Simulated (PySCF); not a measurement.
Run record for 2-isopropyliminopropane (`CC(C)=NC(C)C`): HF/def2-SVPD, TDHF, 1 singlet.

Method: TDHF/def2-SVPD, vertical, gas phase, core orbitals frozen in the response (PySCF 2.14.0, density-fitted response routines). Geometry: GFN2-xTB. The input is one job of a driver script: a line of settings, then coordinates in Å.

Command:
```bash
OMP_NUM_THREADS=1 python probes_run.py task.json out
```

Input:
```
{"job": {"kind": "uv", "xc": "HF", "basis": "def2-SVPD", "nstates": 1, "ntriplets": 0, "tda": false}, "charge": 0, "multiplicity": 1}
C      2.272621     1.124025     0.594943
C      1.215172     0.198539     0.075434
C      1.722346    -0.995930    -0.701029
N      0.015948     0.482313     0.325127
C     -1.102866    -0.300526    -0.130516
C     -1.674587     0.366791    -1.384424
C     -2.145117    -0.318033     0.987396
H      2.852841     1.525484    -0.234812
H      1.814402     1.941366     1.143183
H      2.951420     0.581603     1.251528
H      1.444991    -1.917935    -0.190522
H      1.280498    -1.019057    -1.695960
H      2.803760    -0.961142    -0.795271
H     -0.825467    -1.339296    -0.376606
H     -2.561778    -0.163150    -1.722046
H     -0.939301     0.367498    -2.186571
H     -1.938731     1.396649    -1.158621
H     -2.415508     0.700908     1.249860
H     -1.740754    -0.806188     1.870922
H     -3.035040    -0.853240     0.665250
```

Output:
```
final grid: 148080 points
cycle   1  E = -288.9210618179  dE =  1.311e+00  |g| = 5.295e-01  |ddm| = 6.567e+00
cycle   2  E = -289.0026752922  dE = -8.161e-02  |g| = 2.493e-01  |ddm| = 1.570e+00
cycle   3  E = -289.0159883294  dE = -1.331e-02  |g| = 9.585e-02  |ddm| = 1.126e+00
cycle   4  E = -289.0187307557  dE = -2.742e-03  |g| = 2.112e-02  |ddm| = 2.727e-01
cycle   5  E = -289.0188779149  dE = -1.472e-04  |g| = 6.226e-03  |ddm| = 9.326e-02
cycle   6  E = -289.0189043597  dE = -2.644e-05  |g| = 2.775e-03  |ddm| = 4.005e-02
cycle   7  E = -289.0189093683  dE = -5.009e-06  |g| = 9.183e-04  |ddm| = 1.954e-02
cycle   8  E = -289.0189100093  dE = -6.410e-07  |g| = 2.608e-04  |ddm| = 7.759e-03
cycle   9  E = -289.0189100520  dE = -4.271e-08  |g| = 6.409e-05  |ddm| = 1.337e-03
cycle  10  E = -289.0189100549  dE = -2.953e-09  |g| = 1.832e-05  |ddm| = 3.365e-04
cycle  11  E = -289.0189100551  dE = -1.937e-10  |g| = 4.459e-06  |ddm| = 8.808e-05
converged SCF energy = -289.0189100551

Static polarisability (au): isotropic 78.270, principal 67.159 71.935 95.715

Singlet excitations
state   eV       nm        f      main configurations
  1   5.8300    212.7   0.00157   H->L+6 0.55, H->L+4 0.10
```

H and L stand for HOMO and LUMO; the number after each pair is its weight.

Q: Give S1 in cm⁻¹ and kJ/mol.

A: 5.8300 eV × 8065.54 = 47022 cm⁻¹; × 96.485 = 562.5 kJ/mol.

Q: Give the mean polarisability as a volume in Å³, and the ratio of the largest to the smallest principal value.

A: 78.270 au × 0.148185 = 11.60 Å³; 95.715/67.159 = 1.43.

In short: SCF converged in 11 cycles with 244 basis and 828 fitting functions; HOMO -10.28 eV, LUMO 2.56 eV; lowest singlet 5.83 eV; mean polarisability 78.3 au.

Q: Estimate the wall time. Hardware: one thread of an Arm Neoverse V1, on a shared host. And the peak memory of the process?

A: About 23 s (density and orbital grids were written too), with 0.99 GiB resident at the peak, the Python interpreter and its libraries included.

Conformer computed: `[CH3:1][C:2]([CH3:3])=[N:4][CH:5]([CH3:6])[CH3:7]`: C2–N4–C5–C6 -99°.

One conformer stands for the species.
